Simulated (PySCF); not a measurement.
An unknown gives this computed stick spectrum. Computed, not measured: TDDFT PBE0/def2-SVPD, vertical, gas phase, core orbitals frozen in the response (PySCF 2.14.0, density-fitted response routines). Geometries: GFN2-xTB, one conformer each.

```tsv
state	λ (nm)	f
S1	161.2	0.0024
S2	151.6	0.011
S3	146.9	0.0088
S4	145.8	0.032
S5	144.5	0.0006
S6	139.0	0.021
```

Triplets computed (Tamm–Dancoff): 7.58, 8.01 eV.

Question: Which candidate is it? All have the formula C6H11FO.
A. `F[C@]1(OC[C@H](C1)C)C`
B. `COC/C(C)=C\CF`
C. `F[C@@H]1CCCCOC1`

Answer: A. Its S1, at 7.69 eV, is the highest among the candidates; the nearest of the others has S1 at 6.97 eV. S1 is HOMO→LUMO (94%). Löwdin shares by element: HOMO oxygen 53%, carbon 14% or more, hydrogen 8% or more, fluorine 7% (atoms not listed hold the other 18%); LUMO carbon 21% or more, hydrogen 19% or more (atoms not listed hold the other 60%). At the same level the other candidates give, for their lowest levels:
- `F[C@@H]1CCCCOC1`: 178 nm (f 0.003); 164 nm (f 0.047); 162 nm (f 0.018); 157 nm (f 0.029); 151 nm (f 0.003); T1 6.83 eV; HOMO -7.41, LUMO 0.65 eV
- `COC/C(C)=C\CF`: 216 nm (f 0.002); 190 nm (f 0.284); 176 nm (f 0.045); 175 nm (f 0.016); 171 nm (f 0.005); T1 4.08 eV; HOMO -7.47, LUMO -0.40 eV

Without π bonds the low states may be Rydberg-like; a valence basis with one diffuse set may place them up to an eV too high.

Timing: 3 timed runs behind this (TDDFT PBE0/def2-SVPD; inputs of 19 atoms) took 38 to 56 s of wall time each, on one thread of various AMD EPYC, Arm Neoverse and Intel Xeon processors. The hosts were shared with other jobs.
